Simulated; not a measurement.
# Nudged elastic band run: ClH5O3STi

The input (input.yaml):

```yaml
crystal:
  periodic: [false, false, false]
  atoms:
    - { symbol: Ti, position_ang: [-0.590366, 0.031022, -0.115084] }
    - { symbol: Cl, position_ang: [-0.824793, 0.916311, 1.940789] }
    - { symbol: O, position_ang: [1.074186, 0.31497, -0.57105] }
    - { symbol: H, position_ang: [1.884414, 0.447259, -0.037993] }
    - { symbol: O, position_ang: [-1.667473, 0.814573, -1.287523] }
    - { symbol: H, position_ang: [-2.536584, 0.516018, -1.57822] }
    - { symbol: O, position_ang: [-0.96525, -1.693294, -0.027841] }
    - { symbol: H, position_ang: [-0.45118, -2.506142, -0.0101] }
    - { symbol: S, position_ang: [3.028854, 1.106499, 1.842976] }
    - { symbol: H, position_ang: [2.947434, 2.405247, 1.482042] }
    - { symbol: H, position_ang: [1.761158, 1.107338, 2.327104] }
basis:
  gaussian: { orbitals: def2-SVP }
hamiltonian:
  xc: pbe0
neb:
  order_check: false
  images: 9
  f_tol: 0.05
  max_iterations: 52
  final_atoms:
    - { symbol: Ti, position_ang: [-0.15151164, 0.43843921, -0.24775613] }
    - { symbol: Cl, position_ang: [1.9902449, -1.08844011, 2.17996536] }
    - { symbol: O, position_ang: [1.44172673, 0.00184784, -0.87705993] }
    - { symbol: H, position_ang: [2.06231211, -0.51983144, -0.34488804] }
    - { symbol: O, position_ang: [-1.12265246, 1.20175531, -1.51479257] }
    - { symbol: H, position_ang: [-2.07453759, 1.28068381, -1.63858956] }
    - { symbol: O, position_ang: [-0.97335827, -0.87436492, 0.59027293] }
    - { symbol: H, position_ang: [-0.57029162, -1.53366733, 1.17170371] }
    - { symbol: S, position_ang: [0.30454048, 1.88868775, 1.57692788] }
    - { symbol: H, position_ang: [1.29577639, 2.52716488, 0.91361699] }
    - { symbol: H, position_ang: [1.45815097, 0.137526, 2.15569935] }
  initial_path:
    images:
      - { positions_ang: [[-0.590366, 0.031022, -0.115084], [-0.824793, 0.916311, 1.940789], [1.074186, 0.31497, -0.57105], [1.884414, 0.447259, -0.037993], [-1.667473, 0.814573, -1.287523], [-2.536584, 0.516018, -1.57822], [-0.96525, -1.693294, -0.027841], [-0.45118, -2.506142, -0.0101], [3.028854, 1.106499, 1.842976], [2.947434, 2.405247, 1.482042], [1.761158, 1.107338, 2.327104]] }
      - { positions_ang: [[-0.46425244, 0.01256793, -0.08714388], [-0.66707441, 0.77056375, 2.09905798], [1.23146075, 0.26172217, -0.57213417], [1.96056795, 0.18251426, -0.14982727], [-1.53084821, 0.92154295, -1.18527527], [-2.41138939, 0.61506217, -1.4615095], [-0.91214685, -1.70607277, -0.11882337], [-0.58729792, -2.44302486, 0.05608876], [2.6694649, 1.33830613, 1.61432812], [2.82224241, 2.32541049, 1.49355999], [1.54967321, 1.18120878, 2.2767786]] }
      - { positions_ang: [[-0.33813889, -0.00588615, -0.05920376], [-0.50935582, 0.6248165, 2.25732695], [1.3887355, 0.20847435, -0.57321835], [2.03672191, -0.08223048, -0.26166153], [-1.39422342, 1.02851289, -1.08302754], [-2.28619478, 0.71410635, -1.344799], [-0.85904371, -1.71885153, -0.20980573], [-0.72341584, -2.37990772, 0.12227753], [2.31007579, 1.57011326, 1.38568025], [2.69705083, 2.24557398, 1.50507798], [1.33818843, 1.25507955, 2.2264532]] }
      - { positions_ang: [[-0.21202533, -0.02434022, -0.03126364], [-0.35163723, 0.47906926, 2.41559593], [1.54601025, 0.15522652, -0.57430252], [2.11287586, -0.34697522, -0.3734958], [-1.25759864, 1.13548284, -0.98077981], [-2.16100017, 0.81315052, -1.2280885], [-0.80594056, -1.7316303, -0.3007881], [-0.85953376, -2.31679058, 0.18846629], [1.95068669, 1.80192039, 1.15703237], [2.57185924, 2.16573747, 1.51659598], [1.12670364, 1.32895033, 2.1761278]] }
      - { positions_ang: [[-0.08591177, -0.0427943, -0.00332352], [-0.19391864, 0.33332201, 2.5738649], [1.703285, 0.1019787, -0.57538669], [2.18902981, -0.61171996, -0.48533007], [-1.12097385, 1.24245279, -0.87853208], [-2.03580556, 0.9121947, -1.111378], [-0.75283741, -1.74440907, -0.39177046], [-0.99565168, -2.25367345, 0.25465506], [1.59129758, 2.03372752, 0.9283845], [2.44666766, 2.08590096, 1.52811397], [0.91521886, 1.4028211, 2.1258024]] }
      - { positions_ang: [[0.04020178, -0.06124837, 0.0246166], [-0.03620005, 0.18757476, 2.73213388], [1.86055975, 0.04873087, -0.57647087], [2.26518377, -0.8764647, -0.59716434], [-0.98434906, 1.34942273, -0.77628435], [-1.91061095, 1.01123887, -0.9946675], [-0.69973427, -1.75718783, -0.48275283], [-1.1317696, -2.19055631, 0.32084382], [1.23190848, 2.26553465, 0.69973662], [2.32147607, 2.00606445, 1.53963196], [0.70373407, 1.47669188, 2.075477]] }
      - { positions_ang: [[0.0018591, 0.03868914, -0.02985795], [0.36908894, -0.06762821, 2.62170017], [1.77679315, 0.03935427, -0.63658868], [2.22460944, -0.80513805, -0.54670908], [-1.01200974, 1.31988925, -0.923986], [-1.94339628, 1.06512786, -1.12345191], [-0.75445907, -1.58062325, -0.26814768], [-1.01947401, -2.05917851, 0.4910158], [1.04643488, 2.19016527, 0.87517487], [2.11633614, 2.11028454, 1.41442897], [0.85461745, 1.2088587, 2.09152147]] }
      - { positions_ang: [[-0.03648359, 0.13862666, -0.08433249], [0.77437793, -0.32283119, 2.51126647], [1.69302654, 0.02997766, -0.69670649], [2.18403511, -0.7338114, -0.49625382], [-1.03967042, 1.29035577, -1.07168764], [-1.97618161, 1.11901685, -1.25223632], [-0.80918387, -1.40405867, -0.05354252], [-0.90717841, -1.92780072, 0.66118778], [0.86096128, 2.11479589, 1.05061312], [1.9111962, 2.21450463, 1.28922597], [1.00550083, 0.94102553, 2.10756594]] }
      - { positions_ang: [[-0.07482627, 0.23856418, -0.13880704], [1.17966692, -0.57803416, 2.40083276], [1.60925994, 0.02060105, -0.7568243], [2.14346078, -0.66248475, -0.44579856], [-1.0673311, 1.26082228, -1.21938928], [-2.00896694, 1.17290583, -1.38102073], [-0.86390867, -1.22749409, 0.16106263], [-0.79488282, -1.79642292, 0.83135975], [0.67548768, 2.03942651, 1.22605138], [1.70605626, 2.31872471, 1.16402298], [1.15638421, 0.67319235, 2.12361041]] }
      - { positions_ang: [[-0.11316895, 0.3385017, -0.19328158], [1.58495591, -0.83323714, 2.29039906], [1.52549334, 0.01122445, -0.81694212], [2.10288645, -0.5911581, -0.3953433], [-1.09499178, 1.2312888, -1.36709092], [-2.04175226, 1.22679482, -1.50980515], [-0.91863347, -1.0509295, 0.37566778], [-0.68258722, -1.66504513, 1.00153173], [0.49001408, 1.96405713, 1.40148963], [1.50091632, 2.4229448, 1.03881999], [1.30726759, 0.40535917, 2.13965488]] }
      - { positions_ang: [[-0.15151164, 0.43843921, -0.24775613], [1.9902449, -1.08844011, 2.17996536], [1.44172673, 0.00184784, -0.87705993], [2.06231211, -0.51983144, -0.34488804], [-1.12265246, 1.20175531, -1.51479257], [-2.07453759, 1.28068381, -1.63858956], [-0.97335827, -0.87436492, 0.59027293], [-0.57029162, -1.53366733, 1.17170371], [0.30454048, 1.88868775, 1.57692788], [1.29577639, 2.52716488, 0.91361699], [1.45815097, 0.137526, 2.15569935]] }
```

Command:

```bash
$ dft run input.yaml --threads 4 --pin off --max-ram 5120MiB --backend cpu --events-out ev --progress --plain --runs-dir out
```

Output, in part (warnings, iteration lines):

```
NEB end point (image 0): max|allowed force component| = 4.900e-2 eV/Å (the criterion of neb.relax_end_points is 1.000e-2)
NEB end point (image 10): max|allowed force component| = 2.135e-2 eV/Å (the criterion of neb.relax_end_points is 1.000e-2)
NEB iter   1: max|band force component| = 6.621e1 eV/Å  barrier→ = 18.4156 eV  barrier← = 17.8640 eV  Δτ_max = 0.2000 Å  (362 SCF iters)
NEB iter   2: max|band force component| = 1.030e1 eV/Å  barrier→ = 3.4278 eV  barrier← = 2.8761 eV  Δτ_max = 0.2000 Å  (370 SCF iters)
NEB iter   3: max|band force component| = 6.958e0 eV/Å  barrier→ = 1.9982 eV  barrier← = 1.4465 eV  Δτ_max = 0.2000 Å  (328 SCF iters)
NEB iter   4: max|band force component| = 2.493e0 eV/Å  barrier→ = 1.0953 eV  barrier← = 0.5436 eV  Δτ_max = 0.2000 Å  (321 SCF iters)
NEB iter   5: max|band force component| = 1.134e0 eV/Å  barrier→ = 1.0528 eV  barrier← = 0.5011 eV  Δτ_max = 0.1986 Å  (317 SCF iters)
NEB iter   6: max|band force component| = 2.346e0 eV/Å  barrier→ = 1.0136 eV  barrier← = 0.4619 eV  Δτ_max = 0.1006 Å  (330 SCF iters)
NEB iter   7: max|band force component| = 1.335e0 eV/Å  barrier→ = 0.9900 eV  barrier← = 0.4383 eV  Δτ_max = 0.1007 Å  (311 SCF iters)
NEB iter   8: max|band force component| = 6.923e-1 eV/Å  barrier→ = 0.9515 eV  barrier← = 0.3998 eV  Δτ_max = 0.1016 Å  (314 SCF iters)
NEB iter   9: max|band force component| = 2.098e0 eV/Å  barrier→ = 0.9107 eV  barrier← = 0.3591 eV  Δτ_max = 0.0505 Å  (312 SCF iters)
NEB iter  10: max|band force component| = 5.911e-1 eV/Å  barrier→ = 0.8835 eV  barrier← = 0.3318 eV  Δτ_max = 0.1017 Å  (311 SCF iters)
NEB iter  11: max|band force component| = 7.520e-1 eV/Å  barrier→ = 0.8472 eV  barrier← = 0.2956 eV  Δτ_max = 0.0505 Å  (310 SCF iters)
NEB iter  12: max|band force component| = 3.342e-1 eV/Å  barrier→ = 0.8123 eV  barrier← = 0.2606 eV  CI = image 8  Δτ_max = 0.1009 Å  (307 SCF iters)
NEB iter  13: max|band force component| = 6.382e-1 eV/Å  barrier→ = 0.8958 eV  barrier← = 0.3442 eV  CI = image 8  Δτ_max = 0.0501 Å  (311 SCF iters)
NEB iter  14: max|band force component| = 5.122e-1 eV/Å  barrier→ = 0.9050 eV  barrier← = 0.3534 eV  CI = image 8  Δτ_max = 0.1010 Å  (309 SCF iters)
NEB iter  15: max|band force component| = 4.544e-1 eV/Å  barrier→ = 0.9856 eV  barrier← = 0.4339 eV  CI = image 8  Δτ_max = 0.1009 Å  (311 SCF iters)
NEB iter  16: max|band force component| = 3.716e-1 eV/Å  barrier→ = 1.0532 eV  barrier← = 0.5016 eV  CI = image 8  Δτ_max = 0.1004 Å  (308 SCF iters)
NEB iter  17: max|band force component| = 3.248e-1 eV/Å  barrier→ = 1.0380 eV  barrier← = 0.4864 eV  CI = image 8  Δτ_max = 0.1005 Å  (311 SCF iters)
NEB iter  18: max|band force component| = 3.321e-1 eV/Å  barrier→ = 1.0042 eV  barrier← = 0.4526 eV  CI = image 8  Δτ_max = 0.1008 Å  (311 SCF iters)
NEB iter  19: max|band force component| = 5.103e-1 eV/Å  barrier→ = 0.9896 eV  barrier← = 0.4379 eV  CI = image 8  Δτ_max = 0.0503 Å  (308 SCF iters)
NEB iter  20: max|band force component| = 2.293e-1 eV/Å  barrier→ = 0.9803 eV  barrier← = 0.4287 eV  CI = image 8  Δτ_max = 0.1000 Å  (306 SCF iters)
NEB iter  21: max|band force component| = 4.296e-1 eV/Å  barrier→ = 0.9613 eV  barrier← = 0.4096 eV  CI = image 8  Δτ_max = 0.0502 Å  (310 SCF iters)
NEB iter  22: max|band force component| = 2.160e-1 eV/Å  barrier→ = 0.9492 eV  barrier← = 0.3976 eV  CI = image 8  Δτ_max = 0.1006 Å  (311 SCF iters)
NEB iter  23: max|band force component| = 1.988e-1 eV/Å  barrier→ = 0.9241 eV  barrier← = 0.3725 eV  CI = image 8  Δτ_max = 0.0506 Å  (311 SCF iters)
NEB iter  24: max|band force component| = 1.308e-1 eV/Å  barrier→ = 0.9101 eV  barrier← = 0.3585 eV  CI = image 8  Δτ_max = 0.0515 Å  (300 SCF iters)
NEB iter  25: max|band force component| = 2.405e-1 eV/Å  barrier→ = 0.8965 eV  barrier← = 0.3449 eV  CI = image 8  Δτ_max = 0.0252 Å  (304 SCF iters)
NEB iter  26: max|band force component| = 1.203e-1 eV/Å  barrier→ = 0.8896 eV  barrier← = 0.3380 eV  CI = image 8  Δτ_max = 0.0502 Å  (304 SCF iters)
NEB iter  27: max|band force component| = 2.543e-1 eV/Å  barrier→ = 0.8774 eV  barrier← = 0.3258 eV  CI = image 8  Δτ_max = 0.0253 Å  (304 SCF iters)
NEB iter  28: max|band force component| = 1.331e-1 eV/Å  barrier→ = 0.8705 eV  barrier← = 0.3188 eV  CI = image 8  Δτ_max = 0.0504 Å  (300 SCF iters)
NEB iter  29: max|band force component| = 1.985e-1 eV/Å  barrier→ = 0.8593 eV  barrier← = 0.3077 eV  CI = image 8  Δτ_max = 0.0251 Å  (304 SCF iters)
NEB iter  30: max|band force component| = 1.469e-1 eV/Å  barrier→ = 0.8531 eV  barrier← = 0.3014 eV  CI = image 8  Δτ_max = 0.0505 Å  (303 SCF iters)
NEB iter  31: max|band force component| = 2.792e-1 eV/Å  barrier→ = 0.8428 eV  barrier← = 0.2911 eV  CI = image 8  Δτ_max = 0.0251 Å  (309 SCF iters)
NEB iter  32: max|band force component| = 1.487e-1 eV/Å  barrier→ = 0.8375 eV  barrier← = 0.2859 eV  CI = image 8  Δτ_max = 0.0508 Å  (299 SCF iters)
NEB iter  33: max|band force component| = 1.382e-1 eV/Å  barrier→ = 0.8291 eV  barrier← = 0.2775 eV  CI = image 8  Δτ_max = 0.0502 Å  (303 SCF iters)
NEB iter  34: max|band force component| = 1.244e-1 eV/Å  barrier→ = 0.8227 eV  barrier← = 0.2711 eV  CI = image 8  Δτ_max = 0.0507 Å  (313 SCF iters)
NEB iter  35: max|band force component| = 1.386e-1 eV/Å  barrier→ = 0.8197 eV  barrier← = 0.2681 eV  CI = image 8  Δτ_max = 0.0500 Å  (310 SCF iters)
NEB iter  36: max|band force component| = 1.454e-1 eV/Å  barrier→ = 0.8188 eV  barrier← = 0.2671 eV  CI = image 8  Δτ_max = 0.0501 Å  (309 SCF iters)
NEB iter  37: max|band force component| = 1.582e-1 eV/Å  barrier→ = 0.8182 eV  barrier← = 0.2665 eV  CI = image 8  Δτ_max = 0.0500 Å  (308 SCF iters)
NEB iter  38: max|band force component| = 1.563e-1 eV/Å  barrier→ = 0.8180 eV  barrier← = 0.2663 eV  CI = image 8  Δτ_max = 0.0505 Å  (304 SCF iters)
NEB iter  39: max|band force component| = 1.543e-1 eV/Å  barrier→ = 0.8180 eV  barrier← = 0.2664 eV  CI = image 8  Δτ_max = 0.0500 Å  (304 SCF iters)
NEB iter  40: max|band force component| = 1.432e-1 eV/Å  barrier→ = 0.8180 eV  barrier← = 0.2664 eV  CI = image 8  Δτ_max = 0.0500 Å  (301 SCF iters)
NEB iter  41: max|band force component| = 1.214e-1 eV/Å  barrier→ = 0.8180 eV  barrier← = 0.2664 eV  CI = image 8  Δτ_max = 0.0499 Å  (302 SCF iters)
NEB iter  42: max|band force component| = 9.221e-2 eV/Å  barrier→ = 0.8181 eV  barrier← = 0.2664 eV  CI = image 8  Δτ_max = 0.0500 Å  (300 SCF iters)
NEB iter  43: max|band force component| = 9.235e-2 eV/Å  barrier→ = 0.8181 eV  barrier← = 0.2664 eV  CI = image 8  Δτ_max = 0.0500 Å  (302 SCF iters)
NEB iter  44: max|band force component| = 1.048e-1 eV/Å  barrier→ = 0.8181 eV  barrier← = 0.2664 eV  CI = image 8  Δτ_max = 0.0250 Å  (297 SCF iters)
NEB iter  45: max|band force component| = 1.076e-1 eV/Å  barrier→ = 0.8180 eV  barrier← = 0.2664 eV  CI = image 8  Δτ_max = 0.0125 Å  (293 SCF iters)
NEB iter  46: max|band force component| = 6.055e-2 eV/Å  barrier→ = 0.8180 eV  barrier← = 0.2664 eV  CI = image 8  Δτ_max = 0.0125 Å  (285 SCF iters)
NEB iter  47: max|band force component| = 5.570e-2 eV/Å  barrier→ = 0.8180 eV  barrier← = 0.2664 eV  CI = image 8  Δτ_max = 0.0250 Å  (278 SCF iters)
NEB iter  48: max|band force component| = 6.423e-2 eV/Å  barrier→ = 0.8180 eV  barrier← = 0.2664 eV  CI = image 8  Δτ_max = 0.0251 Å  (302 SCF iters)
NEB iter  49: max|band force component| = 6.475e-2 eV/Å  barrier→ = 0.8180 eV  barrier← = 0.2664 eV  CI = image 8  Δτ_max = 0.0250 Å  (298 SCF iters)
NEB iter  50: max|band force component| = 8.252e-2 eV/Å  barrier→ = 0.8180 eV  barrier← = 0.2663 eV  CI = image 8  Δτ_max = 0.0125 Å  (291 SCF iters)
NEB iter  51: max|band force component| = 8.584e-2 eV/Å  barrier→ = 0.8180 eV  barrier← = 0.2663 eV  CI = image 8  Δτ_max = 0.0125 Å  (267 SCF iters)
NEB iter  52: max|band force component| = 8.121e-2 eV/Å  barrier→ = 0.8180 eV  barrier← = 0.2663 eV  CI = image 8  Δτ_max = 0.0250 Å  (261 SCF iters)
Error: NEB band did not converge after 52 iterations: max|band force component| = 8.12e-2 eV/Å (threshold 5.0e-2); raise `neb.max_iterations` in a new run, which can start from the last band evaluated (`neb.initial_path`, with `crystal.atoms` and `neb.final_atoms` set to its first and last images), …
```

The run ended unconverged. The band didn't meet its force threshold, so its energies are provisional: the largest band force was still 0.08 eV/Å, and over the last iterations the top stayed at 0.82 eV. Neighbouring images lie up to 2.5 Å apart, so the band is torn or far too coarse. The orbitals stay closed-shell, which can raise the energy where a bond breaks towards radicals; this wasn't checked here.

Final band (atoms are numbered from 1 in the order of the input):

```json
{"image": "0", "path coordinate (Å)": "0.00", "energy (kcal/mol)": "0.0", "Ti1–Cl2 (Å)": "2.25", "S9–H11 (Å)": "1.36", "Ti1–S9 (Å)": "4.25"}
{"image": "1", "path coordinate (Å)": "2.50", "energy (kcal/mol)": "0.0", "Ti1–Cl2 (Å)": "2.25", "S9–H11 (Å)": "1.36", "Ti1–S9 (Å)": "4.11"}
{"image": "2", "path coordinate (Å)": "4.99", "energy (kcal/mol)": "0.7", "Ti1–Cl2 (Å)": "2.23", "S9–H11 (Å)": "1.35", "Ti1–S9 (Å)": "4.13"}
{"image": "3", "path coordinate (Å)": "7.49", "energy (kcal/mol)": "0.3", "Ti1–Cl2 (Å)": "2.23", "S9–H11 (Å)": "1.35", "Ti1–S9 (Å)": "4.12"}
{"image": "4", "path coordinate (Å)": "9.99", "energy (kcal/mol)": "0.3", "Ti1–Cl2 (Å)": "2.25", "S9–H11 (Å)": "1.36", "Ti1–S9 (Å)": "4.12"}
{"image": "5", "path coordinate (Å)": "12.49", "energy (kcal/mol)": "4.3", "Ti1–Cl2 (Å)": "2.23", "S9–H11 (Å)": "1.35", "Ti1–S9 (Å)": "4.40"}
{"image": "6", "path coordinate (Å)": "14.98", "energy (kcal/mol)": "5.0", "Ti1–Cl2 (Å)": "2.26", "S9–H11 (Å)": "1.35", "Ti1–S9 (Å)": "3.00"}
{"image": "7", "path coordinate (Å)": "17.45", "energy (kcal/mol)": "7.6", "Ti1–Cl2 (Å)": "2.31", "S9–H11 (Å)": "1.35", "Ti1–S9 (Å)": "2.82"}
{"image": "8", "path coordinate (Å)": "19.91", "energy (kcal/mol)": "18.9", "Ti1–Cl2 (Å)": "2.84", "S9–H11 (Å)": "1.56", "Ti1–S9 (Å)": "2.52"}
{"image": "9", "path coordinate (Å)": "20.49", "energy (kcal/mol)": "14.7", "Ti1–Cl2 (Å)": "3.25", "S9–H11 (Å)": "1.97", "Ti1–S9 (Å)": "2.41"}
{"image": "10", "path coordinate (Å)": "21.08", "energy (kcal/mol)": "12.7", "Ti1–Cl2 (Å)": "3.58", "S9–H11 (Å)": "2.18", "Ti1–S9 (Å)": "2.38"}
```

Time of the run: 26 min on 4 threads of Arm Neoverse V1 (shared host), peak memory 0.4 GiB.
